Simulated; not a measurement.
Species: In2+. Configuration: [Kr] 4d10 5s1. All-electron calculation, scalar-relativistic Kohn-Sham, PBEsol, spin-polarised, spherical densities, point nucleus; open shells are filled with parallel spins first (spin-orbit coupling, left out, can overturn this in heavy ions). Program: a radial shooting solver on a logarithmic mesh with Libxc functionals.

Local quantities along the radius. ELF = 1/(1 + alpha^2) is the electron localisation function; alpha = (tau - tau_W)/tau_unif compares the Pauli kinetic energy density with that of the uniform gas (summed over spins). tau is taken from the large components.

```
   r/bohr * ELF (the largest magnitude, 0.999, reaches the edge; | marks zero)
 0.002108 |                                                      *
 0.002811 |                                                      *
  0.00375 |                                                      *
 0.005001 |                                                      *
  0.00667 |                                                      *
 0.008897 |                                                      *
  0.01196 |                                                      *
  0.01595 |                                                     *
  0.02128 |                                                 *
  0.02838 |                                     *
  0.03785 |                    *
  0.05048 |                  *
  0.06733 |                               *
  0.08981 |                                         *
   0.1198 |                                  *
   0.1598 |                 *
   0.2131 |                        *
   0.2842 |                                        *
   0.3791 |                                     *
   0.5056 |           *
   0.6743 |                       *
   0.8994 |                                         *
    1.209 |                                   *
    1.613 |                   *
    2.151 |           *
    2.869 |             *
    3.826 |                *
    5.103 |          *
    6.807 | *
```

On this mesh the ELF has minima near r = 0.044, 0.18, 0.58, 2.2 bohr, which separate the shells, and maxima near 0.090 (0.75), 0.33 (0.77), 0.90 (0.76), 3.8 (0.31).

Time and hardware: the run behind this took 0.33 s (wall time) on one thread of Arm Neoverse N1. The host was shared, so the time is rough.
